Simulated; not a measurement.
Calculated with an electronic-structure code (gas phase, PBE0-D4/def2-TZVP geometries, no zero-point term in ΔE). CBS: MP2 limit from def2 TZ/QZ plus the TZ coupled-cluster correction, frozen cores. This one scheme is used for every species. DFT in def2-TZVPP. def2 core potentials past Kr. For Nb outer-core shells are correlated without core-valence functions, which leaves a few kJ/mol of doubt a bond. One conformer a species, not always the lowest.

Consider the formal exchange of groups at the Nb–N bond: `[NH2][Nb]([F])([F])=[S]` + CH₄ → `[CH3][Nb]([F])([F])=[S]` + NH₃.

`[NH2][Nb]([F])([F])=[S]`:

Cartesian coordinates in Å:
```
N -0.390 -0.461 -1.041
Nb 0.184 0.312 0.642
F 0.196 2.171 0.509
F -0.977 -0.211 2.003
S 2.150 -0.457 0.957
H 0.137 -1.089 -1.629
H -1.299 -0.265 -1.441
```

CH₄:

Cartesian coordinates in Å:
```
C 0.000 0.000 0.000
H 1.030 -0.288 -0.208
H -0.524 -0.835 0.465
H -0.498 0.267 -0.932
H -0.009 0.856 0.674
```

`[CH3][Nb]([F])([F])=[S]`:

Cartesian coordinates in Å:
```
C 1.007 0.420 0.265
Nb -0.927 -0.354 -0.138
F -1.166 -1.835 0.953
F -2.132 1.038 0.076
S -0.815 -0.941 -2.184
H 1.035 0.744 1.313
H 1.773 -0.343 0.100
H 1.225 1.272 -0.385
```

NH₃:

Z-matrix (Å, degrees):
```
N
H 1 1.013
H 1 1.013 2 107.1
H 1 1.013 2 107.1 3 -114.5
```

```tsv
level	ΔE (kcal/mol)
revPBE-D4	26.3
SCS-MP2/def2-TZVPP	26.6
```

Task: What does CCSD(T)/CBS give? (Estimate.)

Result: Computed: +25.4 kcal/mol. The listed levels differ from it by 0.9, 1.2 kcal/mol.

Task: What do rigid-rotor, harmonic-oscillator terms from PBE0-D4/def2-TZVP frequencies (298.15 K, 1 bar) make of the CCSD(T)/CBS value? (Best estimate.)

Result: The calculation gave: ΔZPE = -0.5 kcal/mol, ΔH = +25.2 kcal/mol, ΔS = 18 J/(mol·K), ΔG = +23.9 kcal/mol.

Largest T1 diagnostic among the species: 0.023, so the coupled-cluster value is less sure than usual.

Leaving LDA and LC-ωPBE aside and taking each functional with its dispersion term where it has one, the values, not all of them listed here, spread over 1.8 kcal/mol, from HSE06-D4 to CAM-B3LYP-D4. At CCSD(T), def2-SVP lies +4.3 kcal/mol from the extrapolated value and def2-TZVPP +0.3 kcal/mol.

CCSD(T)/CBS has its own doubt, a few kJ/mol and more with outer-core shells, so smaller differences from it don't rank the levels.

Wall-clock times of runs on species here (4 to 8 atoms): revPBE-D4/def2-TZVPP single point (4 runs), 0.25 to 2.4 s each; PBE-D4/def2-TZVPP single point (4 runs), 0.3 to 2.9 s each; CAM-B3LYP-D4/def2-TZVPP single point (4 runs), 0.35 to 3.9 s each; B3LYP-D4/def2-TZVPP single point (4 runs), 0.4 to 4.7 s each; PBE0-D4/def2-TZVP relaxation (4 runs), 0.85 to 22 s each; CCSD(T)/def2-TZVPP single point (4 runs), 0.55 s to 4.4 min each. They ran on 2 to 4 threads of AMD EPYC 7R13 or Arm Neoverse V1 (where recorded). Some hosts were shared, and the program was a development build.
